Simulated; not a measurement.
`OCOB[SiH3]` + `N[SiH2]N` → `N[SiH2]NCO` + `OB[SiH3]`  (substitution at a C–O bond)

Isolated molecules relaxed with PBE0-D4/def2-TZVP; ΔE leaves out vibrations. CCSD(T)/CBS adds triple-zeta CCSD(T) − MP2 to the extrapolated MP2 energy (def2 sets, frozen cores). This one scheme is used for every species. DFT in def2-TZVPP. Each species was taken in one conformer, which may not be the lowest.

`OCOB[SiH3]`:

Cartesian coordinates in Å:
```
O -1.277 0.963 -0.847
C -1.362 -0.409 -0.691
O -0.138 -1.058 -1.001
B 0.985 -0.805 -0.294
Si 1.129 0.485 1.272
H -1.176 1.166 -1.782
H -1.624 -0.587 0.354
H -2.109 -0.860 -1.350
H 1.957 -1.393 -0.685
H -0.150 0.750 1.988
H 1.658 1.785 0.771
H 2.109 -0.038 2.266
```

`N[SiH2]N`:

```xyz
9

N     0.399   -0.498    1.312
Si   -0.532   -0.124   -0.074
N     0.466    0.700   -1.193
H     1.237   -1.052    1.251
H    -0.036   -0.567    2.217
H    -1.696    0.628    0.481
H    -1.066   -1.272   -0.864
H     0.295    0.627   -2.181
H     0.933    1.558   -0.951
```

`N[SiH2]NCO`:

Z-matrix (Å, degrees):
```
Si
N 1 1.716
N 1 1.709 2 108.9
H 1 1.493 2 103.2 3 125.4
H 1 1.491 2 116.3 3 -116.4
C 2 1.429 1 126.4 3 -146.2
H 2 1.009 1 119.0 3 45.2
H 3 1.006 1 122.5 2 60.7
H 3 1.006 1 120.5 2 -145.5
O 6 1.410 2 113.0 1 123.9
H 6 1.094 2 112.2 1 -118.3
H 6 1.098 2 108.0 1 0.6
H 10 0.962 6 107.2 2 -53.8
```

`OB[SiH3]`:

```xyz
8

O    -1.341   -0.849    0.918
B    -0.094   -0.350    0.781
Si    0.436    0.543   -0.960
H    -1.503   -1.254    1.775
H     0.682   -0.444    1.700
H     1.615   -0.159   -1.545
H     0.857    1.949   -0.693
H    -0.651    0.563   -1.976
```

```csv
level,ΔE (kJ/mol)
PBE-D4,-8.3
PBE0-D4,-8.6
B2PLYP,-7.4
PBE,-9.8
r2SCAN,-4.1
PBE0,-9.8
MP2/def2-TZVPP,-8.7
HF/def2-QZVPP,-4.4
```

Question: What does CCSD(T)/CBS give? (Estimate.)

Answer: Computed: -6.7 kJ/mol. The listed levels differ from it by -1.6, -1.9, -0.7, -3.1, 2.6, -3.1, -2.0, 2.3 kJ/mol.

Largest T1 diagnostic among the species: 0.014.

CCSD(T)/CBS has its own doubt, a few kJ/mol and more with outer-core shells, so smaller differences from it don't rank the levels.

Wall-clock times of runs on species here (8 to 13 atoms): PBE-D4/def2-TZVPP single point (4 runs), 1.8 to 3.3 s each on 2 to 4 threads; CCSD(T)/def2-QZVPP single point, 12 s on one NVIDIA H100 GPU, with 2 threads; PBE0-D4/def2-TZVP relaxation (4 runs), 17 to 60 s each on 2 to 4 threads; CCSD(T)/def2-TZVPP single point (4 runs), 3.8 s to 5.4 min each on 2 to 4 threads, plus one NVIDIA H100 GPU for one of the runs. They ran on various AMD EPYC and Arm Neoverse processors. The hosts and some GPUs were shared, so the times are rough. The program was a development build.
